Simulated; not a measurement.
Reactions of C2H7BO2, SMILES `CCB(O)O`.

Gas-phase electronic energies from the program, PBE0-D4/def2-TZVP geometries. CBS: MP2 limit from def2 TZ/QZ plus the TZ coupled-cluster correction, frozen cores. This one scheme is used for every species. Functionals use def2-TZVPP. Each species was taken in one conformer, which may not be the lowest.

| reaction | MP2/CBS(def2) (kcal/mol) | ωB97X-V (kcal/mol) | r2SCAN-D4 (kcal/mol) | PBE0-D4 (kcal/mol) |
| --- | --- | --- | --- | --- |
| `CCB(O)O` + `C=CCO[SiH3]` → `C=CCOB(O)O` + `CC[SiH3]` | -6.2 | -6.9 | -7.4 | -8.0 |
| `CCB(O)O` + `F[SiH](Cl)S[SiH2]Cl` → `C[Si@@H](Cl)S[Si@@H](F)Cl` + `CB(O)O` | -14.5 | -13.1 | -14.4 | -13.7 |
| `CCB(O)O` + `O=C/C=C\O` → `O[B-]1(O)OC=CC=[O+]1` + ethane | -20.3 | -21.2 | -21.4 | -20.3 |
| `CCB(O)O` + H–F → `OB(O)CF` + CH₄ | 18.4 | 12.6 | 12.7 | 14.4 |
| `CCB(O)O` + H₂S → `OB(O)S` + ethane | -13.3 | -12.5 | -13.6 | -13.2 |
| `CCB(O)O` + thiophene → `OB(O)c1ccsc1` + ethane | -6.3 | -5.4 | -6.1 | -5.9 |

(1) Give the CCSD(T)/CBS values in the same order. (Best estimate.)

Largest T1 diagnostic: 0.018, for `O=C/C=C\O`.

Answers

(1) The program gave: -6.7, -13.6, -20.4, 16.1, -12.3, -5.7 kcal/mol.

Wall-clock times of runs on species here: PBE0-D4/def2-TZVP vibrational analysis (12 runs), 1.2 s to 4.5 min each. They ran on 2 to 4 threads of various AMD EPYC, Arm Neoverse and Intel Xeon processors (where recorded). Some shared hosts; development build.
